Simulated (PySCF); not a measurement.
**C$_{6}$H$_{6}$N$_{2}$S: calculation and literature**

Atoms are numbered as in `[NH2:1][C:2](=[S:3])[c:4]1[cH:5][cH:6][cH:7][n:8][cH:9]1`. Hydrogens are named by the atom that carries them. Ha(N1) is cis to the C=O or C=S heteroatom; Hb(N1) is trans to the C=O or C=S heteroatom.

Published estimates (parent shift plus substituent increments) and measurements: δ 1H H(C9) 9.27; H(C7) 8.85; H(C5) 8.29; H(C6) 7.49 ppm (estimated from measurements, as parent shift plus tabulated substituent increment; solution, not stated per compound (mostly CDCl3 or CCl4); Pretsch, Buehlmann, Badertscher, Structure Determination of Organic Compounds, 4th ed. (2009)).

- shieldings: GIAO B97-2/pcSseg-2
- geometry: PBE0-D3(BJ)/def2-TZVP
- code: PySCF 2.14.0 with density-fitted response routines
- non-relativistic, isolated molecule, one conformer

Problem. Set the calculated values beside the experiment.

Solution. 
Reference values: estimated from measurements, as parent shift plus tabulated substituent increment (solution, not stated per compound (mostly CDCl3 or CCl4); Pretsch, Buehlmann, Badertscher, Structure Determination of Organic Compounds, 4th ed. (2009)).
```json
{"atoms": "H(C9)", "quantity": "δ 1H", "reference": "9.27", "computed": "9.08", "computed, scaled": "8.68"}
{"atoms": "H(C7)", "quantity": "δ 1H", "reference": "8.85", "computed": "8.98", "computed, scaled": "8.58"}
{"atoms": "H(C5)", "quantity": "δ 1H", "reference": "8.29", "computed": "8.94", "computed, scaled": "8.54"}
{"atoms": "H(C6)", "quantity": "δ 1H", "reference": "7.49", "computed": "7.45", "computed, scaled": "7.14"}
```

Computed shifts are σ(ref) − σ with the named reference compound (TMS for H and C) calculated as an isolated molecule at the same level. The measured values may be among those fitted. Empirical linear scaling, fitted to shifts measured mostly in CDCl3 for H and C (δ vs TMS): 1H: δ = 29.89 − 0.940σ (rms 0.14 ppm, 403 shifts, 0.16 ppm with the 5 outliers that the fit left out). Occasional misses reach two or three times the rms, and more in compound classes unlike the fitted ones. H not on carbon is unscaled (vs computed TMS).

Problem. How far are the unscaled 1H shifts from the references?

Solution. Mean signed difference +0.14 ppm, mean absolute 0.25 ppm over 4 comparisons; the largest is +0.65 ppm at H(C5) (hydrogen on an aromatic CH).

Run time: the B97-2/pcSseg-2 NMR shielding run behind this (15 atoms in its input) took 2.5 min on 2 threads of AMD EPYC, with a peak memory of 2.6 GiB. The host was shared, so the time is rough.
